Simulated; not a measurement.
All-electron atom: Zn2+ in [Ar] 3d10 (the NIST ground configuration). Method: non-relativistic Kohn-Sham, PBE, spin-polarised, spherical densities, point nucleus; computed with a radial shooting solver on a logarithmic mesh with Libxc functionals.

Local quantities along the radius. ELF = 1/(1 + alpha^2) is the electron localisation function; alpha = (tau - tau_W)/tau_unif compares the Pauli kinetic energy density with that of the uniform gas (summed over spins).

r (bohr),ELF,alpha
0.002131,1.000,0.01598
0.002709,1.000,0.01674
0.003472,1.000,0.01780
0.004413,1.000,0.01921
0.00561,1.000,0.02117
0.007132,0.999,0.02396
0.009067,0.999,0.02805
0.01162,0.999,0.03456
0.01477,0.998,0.04473
0.01878,0.996,0.06209
0.02387,0.991,0.09397
0.03035,0.976,0.1576
0.03858,0.920,0.2950
0.04943,0.727,0.6124
0.06284,0.421,1.172
0.07989,0.285,1.582
0.1016,0.396,1.234
0.1291,0.653,0.7294
0.1654,0.796,0.5068
0.2103,0.759,0.5641
0.2674,0.454,1.096
0.3399,0.215,1.913
0.4321,0.399,1.228
0.5537,0.706,0.6454
0.7039,0.772,0.5441
0.8948,0.695,0.6626
1.138,0.484,1.033
1.446,0.231,1.826
1.853,0.081,3.375
2.356,0.023,6.453
2.995,0.004,14.92

On this mesh the ELF has minima near r = 0.080, 0.34 bohr, which separate the shells, and maxima near 0.19 (0.80), 0.70 (0.77).

Cost: the run behind this took 0.13 s (wall time) on one thread of Arm Neoverse V2. The host was shared with other jobs, which can slow a run.
